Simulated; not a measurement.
La3+, 54 electrons, occupied as [Kr] 4d10 4f1 5s1 5p6 (not the ground configuration).

Method: scalar-relativistic Kohn-Sham, PBEsol, spin-polarised, spherical densities, finite nucleus; open shells are filled with parallel spins first (spin-orbit coupling, left out, can overturn this in heavy ions); Fermi nuclear charge, rms radius 4.855 fm; computed with a radial shooting solver on a logarithmic mesh with Libxc functionals.

Energy parts (eV):
part                      energy
total                 -230944.51
kinetic                244244.49
electron-nucleus      -557902.25
Hartree                 88138.21
exchange-correlation    -5424.97

Orbitals (lengths in bohr, moments of r in powers of bohr; <r^-3> diverges for s and p1/2):
| orbital | occ. | eigenvalue (eV) | <r^-3> |
|---|---|---|---|
| 1s up | 1 | -38751.45 | - |
| 1s down | 1 | -38751.36 | - |
| 2s up | 1 | -6186.166 | - |
| 2s down | 1 | -6186.108 | - |
| 2p up | 3 | -5547.832 | 7484 |
| 2p down | 3 | -5547.773 | 7483 |
| 3s up | 1 | -1337.683 | - |
| 3s down | 1 | -1337.389 | - |
| 3p up | 3 | -1133.804 | 1485 |
| 3p down | 3 | -1133.509 | 1485 |
| 3d up | 5 | -840.6206 | 203.9 |
| 3d down | 5 | -840.3763 | 204.0 |
| 4s up | 1 | -285.8195 | - |
| 4s down | 1 | -285.0018 | - |
| 4p up | 3 | -219.6856 | 315.1 |
| 4p down | 3 | -218.8334 | 315.4 |
| 4d up | 5 | -124.0650 | 35.07 |
| 4d down | 5 | -123.1109 | 35.19 |
| 4f up | 1 | -25.5645 | 3.493 |
| 4f down | 0 | -24.3982 | 3.506 |
| 5s up | 1 | -61.4498 | - |
| 5s down | 0 | -59.9958 | - |
| 5p up | 3 | -44.7046 | 48.44 |
| 5p down | 3 | -43.4589 | 47.09 |

The highest occupied level is 4f up at -25.565 eV. The configuration is held as typed, so some empty levels lie below it. The spin density at the nucleus is 156.7 e/bohr^3 (1s 0.6, 2s 0.1, 3s -1.1, 4s -0.4, 5s 157.4). The density falls to 0.001 e/bohr^3 at r = 3.54 bohr.

Time and hardware: the run behind this took 0.25 s on one thread (processor not recorded).
